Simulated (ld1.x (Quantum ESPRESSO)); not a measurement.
# Building the TM semilocal potential for Mn (Z = 25) (LDA (PZ), scalar-relativistic).

Input for ld1.x (Quantum ESPRESSO) 7.5:

```
&input
   title='Mn', zed=25., rel=1, dft='PZ', iswitch=3,
   config='[Ar] 3d5 4s2 4p0',
   nld=3, rlderiv=2.25, eminld=-3.0, emaxld=5.0, deld=0.02
 /
 &inputp
   pseudotype=1, tm=.true., lloc=2,
   nlcc=.true., rcore=0.60,
   file_pseudopw='Mn.pp', file_wfcaegen='ae.wfc', file_wfcncgen='nc.wfc'
 /
3
4S  1  0   2.00   0.00  2.05  2.05  0.0
4P  2  1   0.00   0.00  0.90  0.90  0.0
3D  3  2   5.00   0.00  1.60  1.60  0.0
 &test
   configts(1)='3d5 4s2 4p0'
 /
```

Command:

```bash
ld1.x < Mn.in > Mn.out
```

Resulting log (shortened: banner, matrices, multipoles, cross overlaps and the repeated all-electron block are left out):

```
Program LD1 v.7.5
     --------------------------- All-electron run ----------------------------

     Mn
     scalar relativistic calculation

     atomic number is 25.00
     dft =PZ   lsd =0 sic =0 latt =0  beta=0.20 tr2=1.0E-14
     Exchange-correlation= PZ
                           (   1   1   0   0   0   0   0)
     mesh =1187 r(mesh) = 100.09544 a.u. xmin = -7.00 dx = 0.01250
     1 Ry =  13.60569312 eV, c = 137.03599908

     n l     nl                  e(Ry)          e(Ha)          e(eV)
     1 0     1S 1( 2.00)      -471.4664      -235.7332     -6414.6273
     2 0     2S 1( 2.00)       -54.5516       -27.2758      -742.2125
     2 1     2P 1( 6.00)       -46.2877       -23.1439      -629.7768
     3 0     3S 1( 2.00)        -6.2771        -3.1385       -85.4037
     3 1     3P 1( 6.00)        -4.0047        -2.0023       -54.4860
     3 2     3D 1( 5.00)        -0.5150        -0.2575        -7.0071
     4 0     4S 1( 2.00)        -0.3888        -0.1944        -5.2896
     4 1     4P 1( 0.00)        -0.1084        -0.0542        -1.4746

     final scf error:  1.1E-15 reached in  31 iterations

     Etot =   -2312.275944 Ry,   -1156.137972 Ha,  -31460.116915 eV

     Ekin =    2336.663767 Ry,    1168.331883 Ha,   31791.930143 eV
     Encl =   -5524.260032 Ry,   -2762.130016 Ha,  -75161.386723 eV
     Eh   =     974.761691 Ry,     487.380845 Ha,   13262.308435 eV
     Exc  =     -99.441370 Ry,     -49.720685 Ha,   -1352.968769 eV

     normalization and overlap integrals

     s(1S/1S) =  1.000000  <r> =   0.0610  <r2> =    0.0050  r(max) =   0.0400
     s(2S/2S) =  1.000000  <r> =   0.2801  <r2> =    0.0927  r(max) =   0.2331
     s(2P/2P) =  1.000000  <r> =   0.2474  <r2> =    0.0753  r(max) =   0.1885
     s(3S/3S) =  1.000000  <r> =   0.8532  <r2> =    0.8413  r(max) =   0.7361
     s(3P/3P) =  1.000000  <r> =   0.9054  <r2> =    0.9685  r(max) =   0.7547
     s(3D/3D) =  1.000000  <r> =   1.2227  <r2> =    2.0248  r(max) =   0.7547
     s(4S/4S) =  1.000000  <r> =   3.0681  <r2> =   10.9382  r(max) =   2.4747
     s(4P/4P) =  1.000000  <r> =   4.4023  <r2> =   23.1554  r(max) =   3.3825

     ------------------------ End of All-electron run ------------------------

     --------------------- Generating NC pseudopotential ---------------------

      Generating local pot.: lloc=2, matching radius rcloc =   1.6000

      Computing core charge for nlcc:

       r > 0.60 : true rho core
       r < 0.60 : rho core = a sin(br)/r    a=  16.52  b=   2.79

      Integrated core pseudo-charge :   9.08

      Wfc   4S  rcut= 2.026  Using Troullier-Martins method

      Wfc   4P  rcut= 0.910  Using Troullier-Martins method

     ------------------- End of pseudopotential generation -------------------

     Computing logarithmic derivative in   2.25330

       Warning: n=2, l=1 expected 0 nodes, found 1
       Setting wfc to zero for this iteration
       (This warning will only be printed once per wavefunction)

     Computing logarithmic derivative in   2.25330
     Computing the partial wave expansion
     R is outside the sphere for l=    0 j= 0.00
     R is outside the sphere for l=    1 j= 0.00
       no projector for channel:   2

     ---------------------- Testing the pseudopotential ----------------------

     Mn
     scalar relativistic calculation

     atomic number is 25.00   valence charge is  7.00
     dft =PZ   lsd =0 sic =0 latt =0  beta=0.20 tr2=1.0E-14
     mesh =1187 r(mesh) = 100.09544 xmin = -7.00 dx = 0.01250

     n l     nl             e AE (Ry)        e PS (Ry)    De AE-PS (Ry)
     3 2     3D   1( 5.00)       -0.51502       -0.51502        0.00000
     1 0     4S   1( 2.00)       -0.38878       -0.38878        0.00000
     2 1     4P   1( 0.00)       -0.10838       -0.10838        0.00000

     eps = 2.4E-15  iter = 18

     Etot =   -2312.275944 Ry,   -1156.137972 Ha,  -31460.116915 eV
     Etotps =   -44.798499 Ry,     -22.399249 Ha,    -609.514627 eV

     Ekin =      48.675203 Ry,      24.337602 Ha,     662.259881 eV
     Encl =     -96.663543 Ry,     -48.331771 Ha,   -1315.174498 eV
     Ehrt =      27.170250 Ry,      13.585125 Ha,     369.670087 eV
     Ecxc =     -24.775345 Ry,     -12.387673 Ha,    -337.085742 eV
     (Ecc =     -15.098580 Ry,      -7.549290 Ha,    -205.426641 eV)
     Epseu=       0.794935 Ry,       0.397468 Ha,      10.815646 eV

     ---------------------- End of pseudopotential test ----------------------
```

Generation and configuration tests took about 1.3 s on one core of a shared server CPU.

Transferability test of the new file with ld1.x, input:

```
&input
   title='Mn', zed=25., rel=1, dft='PZ', iswitch=2,
   config='[Ar] 3d5 4s2 4p0'
 /
 &test
   file_pseudo='Mn.pp', nconf=10,
   configts(1)='3d5 4s2 4p0',
   configts(2)='3d5 4s1 4p0',
   configts(3)='3d5 4s0 4p0',
   configts(4)='3d4 4s0 4p0',
   configts(5)='3d3 4s0 4p0',
   configts(6)='3d4 4s2 4p1',
   configts(7)='3d6 4s1 4p0',
   configts(8)='3d4 4s2 4p0',
   configts(9)='3d5 4s2 4p0', lsdts(9)=1,
   configts(10)='3d5 4s1 4p0', lsdts(10)=1
 /
```

```bash
ld1.x < Mn.test.in > Mn.test.out
```

Pseudopotential blocks of its output, shortened (energy terms left out; the distinct warnings before each block abridged to one line each):

```
     Warning: n=2, l=1 expected 0 nodes, found 1
     ---------------------- Testing the pseudopotential ----------------------

     n l     nl             e AE (Ry)        e PS (Ry)    De AE-PS (Ry)
     3 2     3D   1( 5.00)       -0.51502       -0.51502        0.00000
     1 0     4S   1( 2.00)       -0.38878       -0.38878        0.00000
     2 1     4P   1( 0.00)       -0.10838       -0.10838        0.00000

     eps = 5.6E-15  iter = 18

     Etot =   -2312.275944 Ry,   -1156.137972 Ha,  -31460.116915 eV
     Etotps =   -44.798498 Ry,     -22.399249 Ha,    -609.514617 eV

     ---------------------- End of pseudopotential test ----------------------

          ---------------------- Testing the pseudopotential ----------------------

     n l     nl             e AE (Ry)        e PS (Ry)    De AE-PS (Ry)
     3 2     3D   1( 5.00)       -1.11813       -1.11456       -0.00357
     1 0     4S   1( 1.00)       -0.89453       -0.89541        0.00088
     2 1     4P   1( 0.00)       -0.54353       -0.54353        0.00000

     eps = 4.7E-15  iter = 12

     Etot =   -2311.639903 Ry,   -1155.819951 Ha,  -31451.463127 eV
     Etotps =   -44.162064 Ry,     -22.081032 Ha,    -600.855488 eV
     dEtot_ae =       0.636042 Ry
     dEtot_ps =       0.636434 Ry,   Delta E=      -0.000393 Ry

     ---------------------- End of pseudopotential test ----------------------

          ---------------------- Testing the pseudopotential ----------------------

     n l     nl             e AE (Ry)        e PS (Ry)    De AE-PS (Ry)
     3 2     3D   1( 5.00)       -1.80947       -1.80343       -0.00604  !
     1 0     4S   1( 0.00)       -1.43943       -1.44403        0.00460
     2 1     4P   1( 0.00)       -1.02222       -1.02222        0.00000

     eps = 6.5E-15  iter = 14

     Etot =   -2310.472970 Ry,   -1155.236485 Ha,  -31435.586200 eV
     Etotps =   -42.992778 Ry,     -21.496389 Ha,    -584.946549 eV
     dEtot_ae =       1.802974 Ry
     dEtot_ps =       1.805720 Ry,   Delta E=      -0.002745 Ry

     ---------------------- End of pseudopotential test ----------------------

          ---------------------- Testing the pseudopotential ----------------------

     n l     nl             e AE (Ry)        e PS (Ry)    De AE-PS (Ry)
     3 2     3D   1( 4.00)       -3.04926       -3.09279        0.04353  !
     1 0     4S   1( 0.00)       -2.21752       -2.23123        0.01371  !
     2 1     4P   1( 0.00)       -1.71369       -1.71369        0.00000

     eps = 9.3E-16  iter = 12

     Etot =   -2308.061385 Ry,   -1154.030693 Ha,  -31402.774920 eV
     Etotps =   -40.565470 Ry,     -20.282735 Ha,    -551.921338 eV
     dEtot_ae =       4.214559 Ry
     dEtot_ps =       4.233028 Ry,   Delta E=      -0.018469 Ry

     ---------------------- End of pseudopotential test ----------------------

          ---------------------- Testing the pseudopotential ----------------------

     n l     nl             e AE (Ry)        e PS (Ry)    De AE-PS (Ry)
     3 2     3D   1( 3.00)       -4.48357       -4.60229        0.11872  !
     1 0     4S   1( 0.00)       -3.09608       -3.14957        0.05348  !
     2 1     4P   1( 0.00)       -2.51484       -2.51484        0.00000

     eps = 2.2E-15  iter =  9

     Etot =   -2304.309988 Ry,   -1152.154994 Ha,  -31351.734552 eV
     Etotps =   -36.733932 Ry,     -18.366966 Ha,    -499.790601 eV
     dEtot_ae =       7.965957 Ry
     dEtot_ps =       8.064566 Ry,   Delta E=      -0.098610 Ry

     ---------------------- End of pseudopotential test ----------------------

          BEWARE! Errors in PS-KS equations
     ---------------------- Testing the pseudopotential ----------------------

     n l     nl             e AE (Ry)        e PS (Ry)    De AE-PS (Ry)
     3 2     3D   1( 4.00)       -0.97235       -1.53897        0.56663  !
     1 0     4S   1( 2.00)       -0.54006       -1.01125        0.47119  !
     2 1     4P   1( 1.00)       -0.20097       -0.20097        0.00000

     eps = 3.0E-15  iter = 27

     Etot =   -2311.693859 Ry,   -1155.846929 Ha,  -31452.197240 eV
     Etotps =   -43.996826 Ry,     -21.998413 Ha,    -598.607316 eV
     dEtot_ae =       0.582085 Ry
     dEtot_ps =       0.801672 Ry,   Delta E=      -0.219586 Ry

     ---------------------- End of pseudopotential test ----------------------

          ---------------------- Testing the pseudopotential ----------------------

     n l     nl             e AE (Ry)        e PS (Ry)    De AE-PS (Ry)
     3 2     3D   1( 6.00)       -0.26518       -0.25562       -0.00956  !
     1 0     4S   1( 1.00)       -0.31900       -0.32457        0.00558  !
     2 1     4P   1( 0.00)       -0.07524       -0.07524        0.00000

     eps = 5.5E-15  iter = 25

     Etot =   -2312.305170 Ry,   -1156.152585 Ha,  -31460.514556 eV
     Etotps =   -44.818268 Ry,     -22.409134 Ha,    -609.783604 eV
     dEtot_ae =      -0.029226 Ry
     dEtot_ps =      -0.019770 Ry,   Delta E=      -0.009456 Ry

     ---------------------- End of pseudopotential test ----------------------

          ---------------------- Testing the pseudopotential ----------------------

     n l     nl             e AE (Ry)        e PS (Ry)    De AE-PS (Ry)
     3 2     3D   1( 4.00)       -1.50683       -1.53897        0.03214  !
     1 0     4S   1( 2.00)       -1.01395       -1.01125       -0.00269
     2 1     4P   1( 0.00)       -0.62595       -0.62595        0.00000

     eps = 1.5E-16  iter = 15

     Etot =   -2311.287555 Ry,   -1155.643777 Ha,  -31446.669192 eV
     Etotps =   -43.795857 Ry,     -21.897929 Ha,    -595.872995 eV
     dEtot_ae =       0.988389 Ry
     dEtot_ps =       1.002641 Ry,   Delta E=      -0.014251 Ry

     ---------------------- End of pseudopotential test ----------------------

          ---------------------- Testing the pseudopotential ----------------------

     n l     nl             e AE (Ry)        e PS (Ry)    De AE-PS (Ry)
     3 2     3D   1( 5.00)       -0.60666       -0.60735        0.00069
     1 0     4S   1( 1.00)       -0.41688       -0.41669       -0.00020
     2 1     4P   1( 0.00)       -0.12129       -0.12129        0.00000
     3 2     3D   2( 0.00)       -0.31114       -0.29482       -0.01632  !
     1 0     4S   2( 1.00)       -0.34425       -0.34467        0.00042
     2 1     4P   2( 0.00)       -0.09306       -0.09306        0.00000

     eps = 8.2E-15  iter = 14

     Etot =   -2312.647418 Ry,   -1156.323709 Ha,  -31465.171075 eV
     Etotps =   -45.191711 Ry,     -22.595855 Ha,    -614.864547 eV
     dEtot_ae =      -0.371474 Ry
     dEtot_ps =      -0.393213 Ry,   Delta E=       0.021739 Ry

     ---------------------- End of pseudopotential test ----------------------

          ---------------------- Testing the pseudopotential ----------------------

     n l     nl             e AE (Ry)        e PS (Ry)    De AE-PS (Ry)
     3 2     3D   1( 5.00)       -1.21337       -1.21198       -0.00139
     1 0     4S   1( 1.00)       -0.94459       -0.94496        0.00037
     2 1     4P   1( 0.00)       -0.57863       -0.57863        0.00000
     3 2     3D   2( 0.00)       -0.87997       -0.86041       -0.01956  !
     1 0     4S   2( 0.00)       -0.75046       -0.75029       -0.00016
     2 1     4P   2( 0.00)       -0.43585       -0.43585        0.00000

     eps = 5.5E-15  iter = 12

     Etot =   -2312.088860 Ry,   -1156.044430 Ha,  -31457.571498 eV
     Etotps =   -44.632890 Ry,     -22.316445 Ha,    -607.261404 eV
     dEtot_ae =       0.187085 Ry
     dEtot_ps =       0.165608 Ry,   Delta E=       0.021477 Ry

     ---------------------- End of pseudopotential test ----------------------
```
